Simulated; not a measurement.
C₂H₃AuFN⁻, that is Au(NCMe)F with one electron more. Total charge -1; doublet. Geometry PBE0-D4/def2-SVPD; atoms count from 1.

```tsv
atom	x (Å)	y (Å)	z (Å)
Au1	2.170	0.722	0.210
N2	1.048	-0.912	0.184
C3	-0.126	-1.201	0.064
C4	-1.371	-0.388	-0.137
H5	-1.136	0.694	-0.172
H6	-2.086	-0.576	0.679
H7	-1.871	-0.680	-1.073
F8	3.373	2.340	0.245
```

In the def2 sets Au takes a core potential; there is no spin–orbit coupling. No other spin state of charge -1 was run.

(1) Estimate the Mulliken populations from the PBE0/def2-TZVPD orbitals of the program.

(2) Where does the spin sit?

(3) And the Mayer bond orders between bonded heavy atoms (over 0.3)?

Answers

(1) 
| atom | charge (e) | spin (α − β) | d electrons |
| --- | --- | --- | --- |
| Au1 | -0.12 | 0.21 | 9.48 |
| N2 | -0.04 | -0.02 | – |
| C3 | -0.10 | 0.56 | – |
| C4 | -0.53 | 0.27 | – |
| H5 | 0.16 | 0.04 | – |
| H6 | 0.17 | -0.04 | – |
| H7 | 0.16 | -0.04 | – |
| F8 | -0.70 | 0.01 | – |
Mulliken values and Mayer orders depend strongly on the basis. With diffuse functions, as here, like atoms can get unlike values, and bond orders can come out too low or too high.

(2) Summed by element: Au 0.21, N -0.02, C 0.83, H -0.04, F 0.01, of 1 unpaired in all. Largest on single atoms: C3 0.56, C4 0.27, Au1 0.21.

(3) Au1–N2 0.38 (1.98 Å); Au1–F8 0.33 (2.02 Å); N2–C3 1.76 (1.21 Å); C3–C4 1.20 (1.50 Å).
